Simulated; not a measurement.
Reactions of CH7FO2Si2 (`C[SiH](O)[SiH](O)F`).

Gas-phase electronic energies from the program, PBE0-D4/def2-TZVP geometries. CBS: MP2 limit from def2 TZ/QZ plus the TZ coupled-cluster correction, frozen cores. This one scheme is used for every species. Double bonds are as drawn, so ΔE can hold a change between cis and trans. DFT in def2-TZVPP. For Ge, Se outer-core shells are correlated without core-valence functions, which leaves a few kJ/mol of doubt a bond. Scalar relativity is left out up to krypton. Each species was taken in one conformer, which may not be the lowest.

```json
{"reaction": "`C[Si@H](O)[Si@H](O)F` + `CCl` → `C[SiH](O)Cl` + `C[SiH](O)F`", "HF/CBS(def2) (kJ/mol)": "-221", "B2PLYP (kJ/mol)": "-212", "ωB97M-V (kJ/mol)": "-217", "ωB97X-V (kJ/mol)": "-205"}
{"reaction": "`C[Si@H](O)[Si@H](O)F` + `[AlH2][SH]` → `C[SiH](O)S` + `O[SiH](F)[AlH2]`", "HF/CBS(def2) (kJ/mol)": "44", "B2PLYP (kJ/mol)": "48", "ωB97M-V (kJ/mol)": "48", "ωB97X-V (kJ/mol)": "47"}
{"reaction": "`C[Si@H](O)[Si@H](O)F` + `C=C(F)[SiH2]O` → `C=C(F)[SiH](O)F` + `C[SiH](O)[SiH2]O`", "HF/CBS(def2) (kJ/mol)": "-3", "B2PLYP (kJ/mol)": "-2", "ωB97M-V (kJ/mol)": "-3", "ωB97X-V (kJ/mol)": "-3"}
{"reaction": "`C[Si@H](O)[Si@H](O)F` + `C1CO1` → `O[Si@@H](F)[C@@H]1CO1` + `C[SiH2]O`", "HF/CBS(def2) (kJ/mol)": "-23", "B2PLYP (kJ/mol)": "-20", "ωB97M-V (kJ/mol)": "-23", "ωB97X-V (kJ/mol)": "-16"}
{"reaction": "`C[Si@H](O)[Si@H](O)F` + `F[Si](S)(Cl)Cl` → `C[Si@@H](O)[Si@H](O)Cl` + `F[Si](F)(S)Cl`", "HF/CBS(def2) (kJ/mol)": "-12", "B2PLYP (kJ/mol)": "-7", "ωB97M-V (kJ/mol)": "-6", "ωB97X-V (kJ/mol)": "-6"}
{"reaction": "`C[Si@H](O)[Si@H](O)F` + `Cl[SiH2]Cl` → `O[SiH](F)[SiH](Cl)Cl` + `C[SiH2]O`", "HF/CBS(def2) (kJ/mol)": "-2", "B2PLYP (kJ/mol)": "-3", "ωB97M-V (kJ/mol)": "-3", "ωB97X-V (kJ/mol)": "-2"}
{"reaction": "`C[Si@H](O)[Si@H](O)F` + `[SiH3]/C=C\\CCl` → `O[Si@H](Cl)[Si@@H](O)F` + `CC/C=C/[SiH3]`", "HF/CBS(def2) (kJ/mol)": "-142", "B2PLYP (kJ/mol)": "-131", "ωB97M-V (kJ/mol)": "-131", "ωB97X-V (kJ/mol)": "-130"}
{"reaction": "`C[Si@H](O)[Si@H](O)F` + `[SiH3][SeH]` → `O[SiH](F)[SeH]` + `C[SiH](O)[SiH3]`", "HF/CBS(def2) (kJ/mol)": "-16", "B2PLYP (kJ/mol)": "-18", "ωB97M-V (kJ/mol)": "-18", "ωB97X-V (kJ/mol)": "-17"}
{"reaction": "`C[Si@H](O)[Si@H](O)F` + `[OH][GeH2][SiH3]` → `O[SiH](F)[SiH3]` + `C[SiH](O)[GeH2][OH]`", "HF/CBS(def2) (kJ/mol)": "0", "B2PLYP (kJ/mol)": "1", "ωB97M-V (kJ/mol)": "2", "ωB97X-V (kJ/mol)": "2"}
{"reaction": "`C[Si@H](O)[Si@H](O)F` + H–F → `C[SiH](O)F` + `O[SiH2]F`", "HF/CBS(def2) (kJ/mol)": "-215", "B2PLYP (kJ/mol)": "-187", "ωB97M-V (kJ/mol)": "-182", "ωB97X-V (kJ/mol)": "-176"}
```

Give the CCSD(T)/CBS values in the same order. (Estimate.)

The calculation gave: -212, 47, -3, -21, -8, -4, -132, -19, 1, -177 kJ/mol.

Largest T1 diagnostic: 0.013, for `O[SiH](F)[SiH3]`.

Wall-clock times of runs on species here (2 to 15 atoms): PBE0-D4/def2-TZVPP single point (29 runs), 0.15 to 9 s each on 2 to 4 threads, plus one NVIDIA H100 GPU for 2 of the runs; wB97X-V/def2-TZVPP single point (29 runs), 0.4 to 20 s each on 2 to 4 threads, plus one NVIDIA H100 GPU for 2 of the runs; B97M-V/def2-TZVPP single point (23 runs), 0.45 to 25 s each on 2 to 4 threads; PBE0-D4/def2-TZVP relaxation (29 runs), 0.76 s to 7.6 min each on 2 to 4 threads, plus one NVIDIA H100 GPU for 3 of the runs; CCSD(T)/def2-TZVPP single point (29 runs), 0.25 s to 20 min each on 2 to 4 threads, plus one NVIDIA H100 GPU for 4 of the runs; PBE0-D4/def2-TZVP vibrational analysis (21 runs), 1.2 s to 5 min each on 2 to 4 threads, plus one NVIDIA H100 GPU for one of the runs. They ran on various AMD EPYC, Arm Neoverse and Intel Xeon processors (where recorded). Some hosts and some GPUs were shared, and the program was a development build.
